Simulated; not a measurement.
Polarisability of the thorium ion Th+, [Rn] 6d1 7s2, at imaginary frequency. Method: scalar-relativistic Kohn-Sham, LDA (Slater exchange, Perdew-Wang correlation), spin-unpolarised, spherical densities, finite nucleus; Fermi nuclear charge, rms radius 5.7848 fm; computed with a radial shooting solver on a logarithmic mesh with Libxc functionals. Response by self-consistent Sternheimer equations with the Hartree and adiabatic LDA kernel, the relativistic mass of each level held fixed and spin-orbit coupling left out.

w (hartree),alpha1(iw) (bohr^3)
0.00266,81.92
0.0143,81.53
0.0360,79.39
0.0697,73.23
0.118,61.56
0.186,46.34
0.280,31.98
0.413,21.11
0.605,13.67
0.892,8.614
1.35,5.117
2.12,2.774
3.59,1.319
6.94,0.4874
17.5,0.1105

Static values: alpha1 = 81.94 bohr^3 (12.14 angstrom^3; uncoupled 138.2). C6 = 1159, triple-dipole C9 = 66410 atomic units. One-pole (London) frequency 4 C6 / (3 alpha1^2) = 0.230 hartree, against 0.356 for minus the highest occupied eigenvalue.

Time and hardware: the run behind this took 0.97 s on one thread (processor not recorded).
